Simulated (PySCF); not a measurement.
Problem. Write Cartesian coordinates for `BN(C)C` as optimised with PBE0-D3(BJ)/def2-SVP.

Solution. 
```
atom  x, y, z in Å
B1    -0.5366    1.2132   -0.1296
N2     0.2053    0.1991   -0.7269
C3     1.6466    0.1280   -0.6589
C4    -0.3923   -0.8844   -1.4722
H5    -1.7422    1.1983   -0.2329
H6     0.0427    2.0841    0.4787
H7     1.9768   -0.8117   -0.1808
H8     2.0380    0.9715   -0.0775
H9     2.0954    0.1583   -1.6678
H10   -1.4836   -0.7766   -1.4832
H11   -0.0295   -0.8977   -2.5153
H12   -0.1397   -1.8621   -1.0240
```

Any rigid rotation of these coordinates is as good. Atoms count from 1 in this order. Of the pairs four or more bonds apart, H6···H8 is among the closest relative to their van der Waals radii: 2.35 Å, 98 % of the sum of Bondi's values. The 4 heavy atoms lie in one plane (0.000 Å rms). B1 (three-coordinate boron) is planar (angles 121.9°, 119.1° and 119.0°, sum 360.0°, 0.00 Å off the plane of its three neighbours). N2 (boron-bound nitrogen) is planar (angles 123.2°, 123.2° and 113.6°, sum 360.0°, 0.00 Å off the plane of its three neighbours).

Bonds between heavy atoms (Å): B1–N2 1.391, N2–C3 1.445, N2–C4 1.444.

Level of theory: PySCF, PBE0-D3(BJ)/def2-SVP geometry optimisation, gas phase.

Point group: C2v (tolerance 0.08 Å). Stationary, but not proved a minimum.

Time: 8.5 s wall; peak memory 0.40 GiB. Hardware: an Intel Xeon 6975P-C with one thread, no GPU, shared host with 128 logical CPUs at a one-minute load of 16. These figures are those of the optimisation.
